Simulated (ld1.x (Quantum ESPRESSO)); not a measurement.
# Ni (Z = 28): PAW pseudisation with PBE, fully relativistic reference atom.

Input for ld1.x (Quantum ESPRESSO) 7.5:

```
&input
   title='Ni', zed=28., rel=2, dft='PBE', iswitch=3,
   config='[Ar] 3d8 4s2 4p0', rel_dist='average',
   nld=5, rlderiv=1.50, eminld=-10.0, emaxld=5.0, deld=0.04
 /
 &inputp
   pseudotype=3, lpaw=.true., tm=.true., lloc=-1, rcloc=0.95,
   nlcc=.true., new_core_ps=.true.,
   which_augfun='BESSEL', rmatch_augfun=0.95,
   file_pseudopw='Ni.UPF', file_wfcaegen='ae.wfc', file_wfcncgen='nc.wfc', file_beta='beta', file_chi='chi', file_wfcusgen='us.wfc'
 /
6
3S  1  0   2.00   0.00  1.00  1.05  0.0
4S  2  0   2.00   0.00  1.00  1.05  0.0
3P  2  1   6.00   0.00  1.20  1.35  0.0
4P  3  1   0.00   0.00  1.20  1.35  0.0
3D  3  2   8.00   0.00  0.95  1.10  0.0
3D  3  2   0.00   1.95  0.95  1.10  0.0
 &test
   configts(1)='3s2 3p6 3d8 4s2 4p0'
 /
```

Command:

```bash
ld1.x < Ni.in > Ni.out
```

Resulting log (shortened: banner, matrices, multipoles, cross overlaps and the repeated all-electron block are left out):

```
Program LD1 v.7.5
     --------------------------- All-electron run ----------------------------

     Ni
     dirac relativistic calculation

     atomic number is 28.00
     dft =PBE   lsd =0 sic =0 latt =0  beta=0.20 tr2=1.0E-14
     Exchange-correlation= PBE
                           (   1   4   3   4   0   0   0)
     mesh =1195 r(mesh) =  98.77016 a.u. xmin = -7.00 dx = 0.01250
     1 Ry =  13.60569312 eV, c = 137.03599908

     n l j   nl                  e(Ry)          e(Ha)          e(eV)
     Spin orbit split results
     1 0 0.5 1S 1( 2.00)      -603.4398      -301.7199     -8210.2166
     2 0 0.5 2S 1( 2.00)       -72.1398       -36.0699      -981.5117
     2 1 0.5 2P 1( 2.00)       -62.9226       -31.4613      -856.1050
     2 1 1.5 2P 1( 4.00)       -61.6376       -30.8188      -838.6220
     3 0 0.5 3S 1( 2.00)        -8.1606        -4.0803      -111.0301
     3 1 0.5 3P 1( 2.00)        -5.3546        -2.6773       -72.8526
     3 1 1.5 3P 1( 4.00)        -5.1923        -2.5961       -70.6444
     3 2 1.5 3D 1( 3.20)        -0.6628        -0.3314        -9.0176
     3 2 2.5 3D 1( 4.80)        -0.6452        -0.3226        -8.7783
     4 0 0.5 4S 1( 2.00)        -0.4147        -0.2073        -5.6422
     4 1 0.5 4P 1( 0.00)        -0.0926        -0.0463        -1.2599
     4 1 1.5 4P 1( 0.00)        -0.0888        -0.0444        -1.2085
     Averaged results
     1 0     1S 1( 2.00)      -603.4398      -301.7199     -8210.2166
     2 0     2S 1( 2.00)       -72.1398       -36.0699      -981.5117
     2 1     2P 1( 6.00)       -62.0659       -31.0330      -844.4497
     3 0     3S 1( 2.00)        -8.1606        -4.0803      -111.0301
     3 1     3P 1( 6.00)        -5.2464        -2.6232       -71.3805
     3 2     3D 1( 8.00)        -0.6522        -0.3261        -8.8740
     4 0     4S 1( 2.00)        -0.4147        -0.2073        -5.6422
     4 1     4P 1( 0.00)        -0.0901        -0.0450        -1.2256

     final scf error:  7.4E-15 reached in  37 iterations

     Etot =   -3041.161311 Ry,   -1520.580656 Ha,  -41377.107538 eV

     Ekin =    3090.347131 Ry,    1545.173565 Ha,   42046.314705 eV
     Encl =   -7306.506790 Ry,   -3653.253395 Ha,  -99410.089190 eV
     Eh   =    1301.553227 Ry,     650.776614 Ha,   17708.533796 eV
     Exc  =    -126.554879 Ry,     -63.277440 Ha,   -1721.866848 eV

     normalization and overlap integrals

     s(1S/1S) =  1.000000  <r> =   0.0541  <r2> =    0.0039  r(max) =   0.0353
     s(2S/2S) =  1.000000  <r> =   0.2447  <r2> =    0.0707  r(max) =   0.2055
     s(2P/2P) =  1.000000  <r> =   0.2131  <r2> =    0.0558  r(max) =   0.1641
     s(2P/2P) =  1.000000  <r> =   0.2163  <r2> =    0.0574  r(max) =   0.1662
     s(3S/3S) =  1.000000  <r> =   0.7399  <r2> =    0.6327  r(max) =   0.6410
     s(3P/3P) =  1.000000  <r> =   0.7717  <r2> =    0.7036  r(max) =   0.6410
     s(3P/3P) =  1.000000  <r> =   0.7818  <r2> =    0.7222  r(max) =   0.6491
     s(3D/3D) =  1.000000  <r> =   1.0063  <r2> =    1.3745  r(max) =   0.6252
     s(3D/3D) =  1.000000  <r> =   1.0141  <r2> =    1.3982  r(max) =   0.6331
     s(4S/4S) =  1.000000  <r> =   2.8075  <r2> =    9.2356  r(max) =   2.2374
     s(4P/4P) =  1.000000  <r> =   4.3382  <r2> =   22.9910  r(max) =   3.1355
     s(4P/4P) =  1.000000  <r> =   4.4090  <r2> =   23.7462  r(max) =   3.2149

     ------------------------ End of All-electron run ------------------------

     --------------------- Generating PAW atomic setup --------------------

      Generating local potential from pseudized AE potential:
      Matching radius rcloc =   0.9500

      Local pseudo, rcloc= 0.944 Estimated cut-off energy=    27.87 Ry

      Computing core charge for nlcc:

       r > 0.35 : true rho core
      Core charge pseudized with two Bessel functions
      Integrated core pseudo-charge :   7.37

     Fully relativistic calculation: |psi|^2

     Wfc 3S LC norm =  0.99957950 SC norm =  0.00041973 missing  0.00000078
     Speed at rcutus      1.088 a.u.,  v/c =  0.007942,  (v/c)^2 = -0.00006308

     Wfc 4S LC norm =  0.99996604 SC norm =  0.00003014 missing  0.00000382
     Speed at rcutus      0.315 a.u.,  v/c =  0.002299,  (v/c)^2 =  0.00000529

     Wfc 3P LC norm =  0.99962423 SC norm =  0.00037531 missing  0.00000046
     Speed at rcutus      0.666 a.u.,  v/c =  0.004863,  (v/c)^2 = -0.00002365

     Wfc 3P LC norm =  0.99963191 SC norm =  0.00036613 missing  0.00000196
     Speed at rcutus      0.656 a.u.,  v/c =  0.004786,  (v/c)^2 = -0.00002290

     Wfc 4P LC norm =  0.99998601 SC norm =  0.00001173 missing  0.00000226
     Speed at rcutus      0.312 a.u.,  v/c =  0.002280,  (v/c)^2 =  0.00000520

     Wfc 4P LC norm =  0.99998646 SC norm =  0.00000926 missing  0.00000427
     Speed at rcutus      0.294 a.u.,  v/c =  0.002146,  (v/c)^2 =  0.00000461

     Wfc 3D LC norm =  0.99976012 SC norm =  0.00023983 missing  0.00000005
     Speed at rcutus      1.680 a.u.,  v/c =  0.012257,  (v/c)^2 =  0.00015023

     Wfc 3D LC norm =  0.99976252 SC norm =  0.00022895 missing  0.00000853
     Speed at rcutus      1.685 a.u.,  v/c =  0.012294,  (v/c)^2 =  0.00015114
      Wfc-us  3S rcutus= 1.044  Estimated cut-off energy=    47.72 Ry
      Wfc-us  4S rcutus= 1.044  Estimated cut-off energy=    89.97 Ry
      Wfc-us  3P rcutus= 1.340  Estimated cut-off energy=    47.27 Ry
      Wfc-us  3P rcutus= 1.340  Estimated cut-off energy=    47.17 Ry
      Wfc-us  4P rcutus= 1.340  Estimated cut-off energy=    88.99 Ry
      Wfc-us  4P rcutus= 1.340  Estimated cut-off energy=    88.63 Ry
      Wfc-us  3D rcutus= 1.097  Estimated cut-off energy=    95.28 Ry
      Wfc-us  3D rcutus= 1.097  Estimated cut-off energy=    95.25 Ry
      Wfc-us  3D rcutus= 1.097  Estimated cut-off energy=   120.98 Ry
      Wfc-us  3D rcutus= 1.097  Estimated cut-off energy=   120.22 Ry

     Required augmentation: BESSEL   radius:    0.950000
     Suggested rho cutoff for augmentation: 108.57 Ry

     Estimated PAW energy = -428.716721 Ryd

     ------------------- End of pseudopotential generation -------------------

     Computing logarithmic derivative in   1.50918
     Computing logarithmic derivative in   1.50918
     Computing the partial wave expansion
     R is outside the sphere for l=    0 j= 0.50
     R is outside the sphere for l=    0 j= 0.50
     R is outside the sphere for l=    1 j= 0.50
     R is outside the sphere for l=    1 j= 0.50
     R is outside the sphere for l=    1 j= 1.50
     R is outside the sphere for l=    1 j= 1.50
     R is outside the sphere for l=    2 j= 1.50
     R is outside the sphere for l=    2 j= 1.50
     R is outside the sphere for l=    2 j= 2.50
     R is outside the sphere for l=    2 j= 2.50

     ---------------------- Testing the pseudopotential ----------------------

     Ni
     dirac relativistic calculation

     atomic number is 28.00   valence charge is 18.00
     dft = SLA  PW   PBX  PBC   lsd =0 sic =0 latt =0  beta=0.20 tr2=1.0E-14
     mesh =1195 r(mesh) =  98.77016 xmin = -7.00 dx = 0.01250

     n l  j  nl             e AE (Ry)       e PS (Ry)    De AE-PS (Ry)
     1 0 0.5 3S   1( 2.00)       -8.16056       -8.16054       -0.00002
     2 1 0.5 3P   1( 2.00)       -5.35457       -5.35463        0.00006
     2 1 1.5 3P   1( 4.00)       -5.19227       -5.19234        0.00007
     3 2 1.5 3D   1( 3.20)       -0.66278       -0.66282        0.00004
     3 2 2.5 3D   1( 4.80)       -0.64520       -0.64527        0.00007
     2 0 0.5 4S   1( 2.00)       -0.41469       -0.41468       -0.00001
     3 1 0.5 4P   1( 0.00)       -0.09260       -0.09261        0.00001
     3 1 1.5 4P   1( 0.00)       -0.08882       -0.08884        0.00002

     eps = 3.5E-16  iter = 21

     Etot =   -3041.161311 Ry,   -1520.580656 Ha,  -41377.107538 eV
     Etotps =  -428.716679 Ry,    -214.358340 Ha,   -5832.987572 eV

     Ekin =     381.489043 Ry,     190.744522 Ha,    5190.422853 eV
     Encl =    -980.054364 Ry,    -490.027182 Ha,  -13334.318925 eV
     Ehrt =     296.405121 Ry,     148.202560 Ha,    4032.797114 eV
     Ecxc =    -126.556479 Ry,     -63.278239 Ha,   -1721.888614 eV
     (Ecc =     -41.843904 Ry,     -20.921952 Ha,    -569.315322 eV)

     ---------------------- End of pseudopotential test ----------------------
```

Generation and configuration tests took about 1.4 s on one core of a shared server CPU.
